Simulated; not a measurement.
A set of 12 reactions (ligand exchange), with CCSD(T)/CBS values in kJ/mol:

```json
{"reaction": "`O[Si](F)([SiH3])I` + `O[Si](F)(F)O[SiH3]` → `F[Si](F)(O[SiH3])O[SiH3]` + `O[SiH](F)I`", "ΔE": "-105.1"}
{"reaction": "`F[Si](F)(Cl)[SiH2]Cl` + `[OH][GeH3]` → `Cl[SiH2][O][GeH3]` + `F[SiH](F)Cl`", "ΔE": "-139.0"}
{"reaction": "`C=C[N](C)[GeH3]` + `BNC=C` → `B[N]([GeH3])C=C` + `C=CNC`", "ΔE": "12.0"}
{"reaction": "`[NH2][In]([NH2])[O][SiH3]` + `CO[SiH](O)O` → `CO[SiH](O)O[SiH3]` + `[NH2][In]([NH2])[OH]`", "ΔE": "6.9"}
{"reaction": "`C=C[CH2][In]([F])[F]` + `CCO` → `CC[O][In]([F])[F]` + `C=CC`", "ΔE": "-18.8"}
{"reaction": "`[CH3][Ti]([OH])([F])[F]` + `O=C/C=C\\O` → `[OH][Ti-]1([F])([F])[O]C=CC=[O+]1` + CH₄", "ΔE": "-192.6"}
{"reaction": "`C[SiH2][SiH2]F` + `NC[SiH3]` → `F[SiH2]NC[SiH3]` + `C[SiH3]`", "ΔE": "-79.5"}
{"reaction": "`[CH3][AlH][O][GaH2]` + `CCN` → `CC[NH][GaH2]` + `[CH3][AlH][OH]`", "ΔE": "19.0"}
{"reaction": "`C[SiH](F)S[SiH3]` + `[NH2][SbH2]` → `[SiH3][NH][SbH2]` + `C[SiH](F)S`", "ΔE": "2.8"}
{"reaction": "`[F][Cd][N]([SiH3])[SiH3]` + HCl → `[F][Cd][Cl]` + `[SiH3]N[SiH3]`", "ΔE": "-100.7"}
{"reaction": "`O[SiH]([SiH3])[SiH2]S` + `[OH][GeH3]` → `[SiH3][O][GeH3]` + `O[SiH2][SiH2]S`", "ΔE": "-99.7"}
{"reaction": "`[SiH3][N]([SiH3])[Al]([Cl])[Cl]` + NH₃ → `[NH2][Al]([Cl])[Cl]` + `[SiH3]N[SiH3]`", "ΔE": "8.9"}
```

Computed with an electronic-structure code on PBE0-D4/def2-TZVP structures; ΔE is electronic, products minus reactants. CCSD(T)/CBS adds triple-zeta CCSD(T) − MP2 to the extrapolated MP2 energy (def2 sets, frozen cores). This one scheme is used for every species. Functionals use def2-TZVPP. def2 core potentials past Kr. For Cd, Ga, Ge, I, In, Sb, Ti outer-core shells are correlated without core-valence functions, which leaves a few kJ/mol of doubt a bond. Scalar relativity is left out up to krypton. Each species was taken in one conformer, which may not be the lowest.

Problem. Give the mean, mean absolute and largest difference (level minus CCSD(T)/CBS, kJ/mol) for: PBE-D4, r2SCAN-D4, ωB97X-V, B2PLYP, PBE, r2SCAN, PBE0, HF/def2-TZVPP, MP2/def2-TZVPP, SCS-MP2/def2-TZVPP, CCSD/def2-TZVPP, CCSD(T)/def2-TZVPP, MP2/CBS(def2), CCSD/CBS(def2). (Best estimate.)

Solution. The calculation gave: 
```csv
level,mean,mean absolute,largest
PBE-D4,10.8,11.7,31.6
r2SCAN-D4,2.2,4.6,8.2
ωB97X-V,1.2,3.2,6.8
B2PLYP,-1.6,3.2,-10.2
PBE,10.3,12.5,29.9
r2SCAN,2.0,4.7,7.9
PBE0,7.0,10.1,19.0
HF/def2-TZVPP,-12.9,17.1,-35.0
MP2/def2-TZVPP,0.0,5.5,16.9
SCS-MP2/def2-TZVPP,-2.1,6.5,-13.3
CCSD/def2-TZVPP,-0.7,3.4,6.8
CCSD(T)/def2-TZVPP,0.7,2.6,12.1
MP2/CBS(def2),-0.8,4.0,-7.6
CCSD/CBS(def2),-1.5,2.7,-6.7
```

The largest T1 diagnostic in the set is 0.023, for `[OH][Ti-]1([F])([F])[O]C=CC=[O+]1` (customary mark 0.02).

CCSD(T)/CBS is a level of theory with its own doubt, and the functionals carry their triple-zeta basis error, so these figures describe this set and don't rank the functionals.

Wall times of runs on species here (2 to 14 atoms): PBE-D4/def2-TZVPP single point (46 runs), 0.25 to 10 s each on 2 to 4 threads, plus one NVIDIA H100 GPU for 4 of the runs; r2SCAN-D4/def2-TZVPP single point (46 runs), 0.6 to 16 s each on 2 to 4 threads, plus one NVIDIA H100 GPU for 4 of the runs; PBE0-D4/def2-TZVP relaxation (46 runs), 0.65 s to 5.7 min each on 2 to 4 threads, plus one NVIDIA H100 GPU for 4 of the runs; PBE0-D4/def2-TZVP vibrational analysis (42 runs), 1.5 s to 7.6 min each on 2 to 4 threads, plus one NVIDIA H100 GPU for one of the runs. They ran on various AMD EPYC, Arm Neoverse and Intel Xeon processors (where recorded). Some hosts and some GPUs were shared with other jobs. The program was a development build.
